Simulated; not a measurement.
Relaxation of CH₆O₂Sn (10 atoms, charge 0, multiplicity 1), to a largest force component of 0.03 eV/Å in at most 50 steps.

Level of theory: RKS B3LYP/def2-SVP.

```xyz
10
Properties=species:S:1:pos:R:3
Sn -0.041 0.042 0.239
H 0.658 -0.160 1.797
O 1.888 -0.151 -0.112
H 2.273 -0.573 0.666
C -0.900 1.774 -0.673
H -1.935 1.537 -0.952
H -0.877 2.626 0.020
H -0.311 2.016 -1.571
O -1.164 -1.475 -0.414
H -0.926 -2.327 -0.023
```

Task: Where does it end, and by what steps?

Result: The forces met the threshold. After 6 steps the energy has fallen by 0.654 eV; H2 moved furthest, 0.70 Å.

| step | energy less start (eV) | largest force component (eV/Å) | accepted |
| --- | --- | --- | --- |
| 0 | 0.0000 | 1.468 | yes |
| 1 | -0.3824 | 0.735 | yes |
| 2 | -0.5508 | 0.482 | yes |
| 3 | -0.5842 | 1.514 | yes |
| 4 | -0.6440 | 0.329 | yes |
| 5 | -0.6527 | 0.058 | yes |
| 6 | -0.6539 | 0.028 | yes |

```xyz
10
Properties=species:S:1:pos:R:3
Sn -0.017 0.060 0.376
H 0.058 0.027 2.104
O 1.844 -0.147 -0.333
H 2.405 -0.695 0.231
C -0.844 1.762 -0.631
H -1.840 1.494 -1.009
H -0.918 2.622 0.049
H -0.179 2.008 -1.470
O -1.117 -1.480 -0.270
H -0.726 -2.342 -0.070
```

Time of the run: 22 s on 2 threads of Arm Neoverse V1 (shared host), peak memory 0.21 GiB.
